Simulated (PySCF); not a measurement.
# Telling isomers of C4H9FOSi2 apart by NMR

Rapidly exchanging positions averaged, isolated molecule, one computed conformer, relativity neglected. Geometry: GFN2-xTB; σ from GIAO-PBE0/pcSseg-1; PySCF.

Chemical shifts δ = σref − σ; TMS for $^{1}$H (σ = 31.72 ppm), $^{13}$C (σ = 186.93 ppm), all at this level. Splittings of carbon signals by F and P are missing where no couplings were computed. Where no couplings were computed, multiplicities follow the n + 1 count of equivalent neighbours, and m marks all less simple cases (inequivalent or close neighbours, rings, F or P nearby). Shifts are as computed. Against solution values, carbons near 30 ppm lie about +3 ppm off and those near 130 ppm about +5 ppm. Of 1211 compounds with measured shifts, 218 miss one by over three times the rms of a fit or turn the order of signals round; such compounds aren't used in these exercises.

(1) Tabulate the signals of `C[C@H]1OC([SiH3])=C1[SiH2]F`, `O=C[SiH2]C/C([SiH3])=C\F`, `COC1=C(C)[Si@@H](F)[SiH2]1` and their relative energies.

(2) What is the quickest way to tell C[C@H]1OC([SiH3])=C1[SiH2]F from O=C[SiH2]C/C([SiH3])=C\F?

(3) What is the quickest way to tell C[C@H]1OC([SiH3])=C1[SiH2]F from COC1=C(C)[Si@@H](F)[SiH2]1?

(4) What is the quickest way to tell O=C[SiH2]C/C([SiH3])=C\F from COC1=C(C)[Si@@H](F)[SiH2]1?

Results:

(1) 
```tsv
SMILES	carbon types	δC	δH	E rel. (kcal/mol)
C[C@H]1OC([SiH3])=C1[SiH2]F	2×C 1×CH 1×CH3	192.4, 141.8, 92.7, 23.4	5.59 (m, 1H), 5.49 (m, 1H), 5.49 (m, 1H), 4.23 (s, 3H), 1.53 (d, 3H)	15.1
O=C[SiH2]C/C([SiH3])=C\F	1×C 2×CH 1×CH2	249.3, 159.6, 113.1, 11.9	12.13 (t, 1H), 6.56 (m, 1H), 4.52 (m, 2H), 4.47 (s, 3H), 2.05 (t, 2H)	48.4
COC1=C(C)[Si@@H](F)[SiH2]1	2×C 2×CH3	184.9, 153.9, 60.3, 16.1	5.89 (m, 1H), 5.07 (m, 1H), 4.95 (m, 1H), 3.99 (s, 3H), 1.99 (s, 3H)	0.0
```

Energies are electronic energies at PBE0/pcSseg-1 on these geometries, without zero-point or thermal terms, each for the one conformer computed, which needn't be the lowest.

(2) Both give the same number of carbon signals, but DEPT or the intensities differ. The first has an alkene carbon bearing oxygen (C) at 192.4 ppm, the second a carbonyl carbon (CH) at 249.3 ppm. In the proton spectra the most deshielded non-exchanging signals are 5.59 (m, 1H) and 12.13 (t, 1H).

(3) Both give the same number of carbon signals, but DEPT or the intensities differ. The first has an allylic sp3 CH bonded to O at 92.7 ppm, the second a methyl carbon bonded to O (CH3) at 60.3 ppm. Their most deshielded carbons lie at 192.4 and 184.9 ppm.

(4) Both give the same number of carbon signals, but DEPT or the intensities differ. The first has a carbonyl carbon (CH) at 249.3 ppm, the second an alkene carbon bearing oxygen (C) at 184.9 ppm. In the proton spectra the most deshielded non-exchanging signals are 12.13 (t, 1H) and 5.89 (m, 1H).

Timing: 3 timed runs behind this (PBE0/pcSseg-1 NMR shielding; inputs of 17 atoms) took 39 to 57 s of wall time each, on one thread of various Arm Neoverse and Intel Xeon processors. The hosts were shared with other jobs, which can slow a run.
